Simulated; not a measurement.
Total energies of `[CH3][W]([NH2])(=[O])=[S]`.

| atom | x (Å) | y (Å) | z (Å) |
| --- | --- | --- | --- |
| C1 | -0.200 | 1.267 | 0.883 |
| W2 | 0.544 | -0.090 | -0.551 |
| N3 | -0.605 | -1.638 | -0.528 |
| O4 | 0.440 | 0.742 | -2.029 |
| S5 | 2.550 | -0.537 | 0.041 |
| H6 | 0.407 | 2.176 | 0.886 |
| H7 | -1.231 | 1.535 | 0.635 |
| H8 | -0.171 | 0.823 | 1.881 |
| H9 | -0.402 | -2.480 | -0.007 |
| H10 | -1.332 | -1.798 | -1.210 |

The species carries charge 0 and has multiplicity 1. Correlated methods include outer-core shells of W, which these sets cover unevenly. W takes the def2 core potential. The geometry is a stationary point of PBE0-D4/def2-TZVP. It is one conformer, not always the lowest. Basis def2-TZVPP.

RPA on PBE orbitals: Hartree–Fock energy of these orbitals -634.12765 Eh, correlation -1.96059 Eh (frozen core).

```tsv
functional	energy without D4 (Eh)	D4 term (kJ/mol)
LDA (SPW92)	-633.80085	–
PBE	-636.31248	-25.8
revPBE	-636.58793	-63.9
BLYP	-636.57772	-54.1
r2SCAN	-636.55627	-6.2
B97M-V	-636.49691	–
PBE0	-636.27872	-22.1
B3LYP	-636.66939	-41.8
r2SCANh	-636.51222	-6.7
r2SCAN0	-636.44799	-7.5
HSE06 (plane-wave form)	-636.26259	-21.0
BHLYP	-636.36700	-36.7
CAM-B3LYP	-636.50246	-23.0
LC-ωPBE	-636.40378	–
ωB97X-V	-636.46064	–
ωB97M-V	-636.43315	–
B2PLYP	-636.26341	–
PBE-QIDH	-636.07412	–
```

B3LYP takes the VWN-RPA correlation (the form of Gaussian; ORCA's B3LYP/G). HSE06 is the plane-wave form, built on full-range PBE exchange. The double hybrids freeze the cores in their second-order part.

LC-ωPBE has ω = 0.4 bohr⁻¹.

Wall-clock times of runs on this molecule (10 atoms): LC-wPBE/def2-TZVPP single point, 2.9 s; PBE0-D4/def2-TZVPP single point, 3 s; wB97X-V/def2-TZVPP single point, 9 s; wB97M-V/def2-TZVPP single point, 13 s; PBE0-D4/def2-TZVP relaxation, 25 s; PBE0-D4/def2-TZVP vibrational analysis, 2.4 min. They ran on 4 threads of Arm Neoverse V2. The hosts were shared, so the times are rough. The program was a development build.
